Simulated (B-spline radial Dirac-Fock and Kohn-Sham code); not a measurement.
# Th⁷⁴⁺: scattering cross sections and density moments

System: thorium as Th⁷⁴⁺, configuration [Ne] 3s2 3p4.

Method: Dirac-Fock orbitals of the configuration average with a finite nucleus. Computed with a radial atomic solver.

- Sum of ⟨r⟩: 1.321 bohr
- Sum of ⟨r²⟩: 0.1714 bohr²
- Sum of ⟨1/r⟩: 509.61 per bohr
- Langevin diamagnetic susceptibility: -0.136 × 10⁻⁶ cm³/mol
- Lamb shielding (α²/3)Σ⟨1/r⟩: 9046 ppm

Coherent scattering is the Thomson cross section weighted by f₀², without anomalous dispersion; incoherent scattering is Klein-Nishina weighted by S. The Lamb formula is the non-relativistic shielding expression. Electron correlation is left out. A dash stands where the photon energy is too low for the impulse approximation behind that column.

```
hν (keV)  coherent (b)  incoherent (b)  incoherent per electron (b)
       1         170.2               –                            –
       2         170.0               –                            –
       5         168.1               –                            –
 17.4793         147.1               –                            –
      30         116.6               –                            –
      50         77.30           2.943                        0.184
     100         35.77           4.272                        0.267
     200         12.74           4.784                        0.299
```
